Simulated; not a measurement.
Input (PBE0/def2-SVP):

Input:
```yaml
crystal:
  periodic: [false, false, false]
  atoms:
    - {symbol: In, position_ang: [0.22968646, 0.11637452, 0.09396297]}
    - {symbol: F, position_ang: [-0.81330662, 0.94863218, -1.36336726]}
    - {symbol: F, position_ang: [-0.43720853, -1.58222678, 0.85179110]}
basis:
  gaussian:
    orbitals: def2-SVP
hamiltonian:
  xc: {name: PBE0}
magnetization: {spin_polarized: true, initial_magnetization: 1}
```

End of the output:

```
integrals: 0.01 GiB planned
593 factors; integrals over basis functions are off by at most 2.4e-4 eV
mean field: 0.22 GiB planned
mean field evaluation 1: about -10593.2972 eV, gradient 3.8e1 eV
mean field evaluation 2: about -10564.3156 eV, gradient 9.7e1 eV
mean field evaluation 4: about -10598.5469 eV, gradient 1.1e0 eV
mean field evaluation 8: about -10598.5972 eV, gradient 2.2e-2 eV
mean field evaluation 16: about -10598.5972 eV, gradient 1.3e-5 eV
mean field -10598.59720122 eV, -389.4912631577 hartree, gradient 1.4e-5 eV, S^2 0.754033; 0 other end points of the search recorded, 0 dependent functions left out
reference -10598.59723263 eV, -389.4912643121 hartree; 20, 19 occupied and 34, 35 virtual orbitals, 593 factors
Total energy: -10598.59723263 eV, -389.4912643121 hartree
```
